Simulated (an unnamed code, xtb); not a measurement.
# CFGeSi: where a starting geometry ends

The starting geometry of this gas-phase doublet has its atoms placed at random.

```yaml
atoms:
  - { symbol: C, position_ang: [1.0301, -0.0686, -0.6504] }
  - { symbol: F, position_ang: [-0.8966, -0.5553, -0.1744] }
  - { symbol: Ge, position_ang: [0.2818, -0.3379, 1.3141] }
  - { symbol: Si, position_ang: [-1.0615, 0.8601, -0.9290] }
```

Guess where an optimisation with r2SCAN-D4/def2-SVP ends from this start.

It ends as a structure given below by its coordinates. Distances that change by over a tenth: C1–Ge3 (2.12 → 1.77 Å). Contacts that open: F2–Ge3 (1.91 → 4.73 Å). Contacts that close: C1–Si4 (2.31 → 1.71 Å).

The energy falls by 4.49 eV over 32 steps:

```csv
step,E − E(last) (eV)
1,4.494
4,0.891
8,0.830
11,0.736
15,0.207
18,0.055
22,0.017
25,0.006
29,0.000
32,0.000
```

Final geometry (Å):

```xyz
4

C     0.3535    0.0110    0.3826
F    -2.2746    0.2380   -0.9473
Ge    1.9756   -0.1674    1.0787
Si   -0.7008   -0.1833   -0.9538
```

From the same start GFN2-xTB ends elsewhere, differing in F2–Ge3 (1.91 against 4.73 Å here), F2–Si4 (3.08 against 1.63 Å here).

From so rough a start the end depends on the optimiser's path, so another program may land elsewhere. No frequencies were run, so the end isn't proven a minimum. Open shells are spin-unrestricted. Run with the unnamed code, 5 min on 1 thread of Arm Neoverse V2, on a shared host.
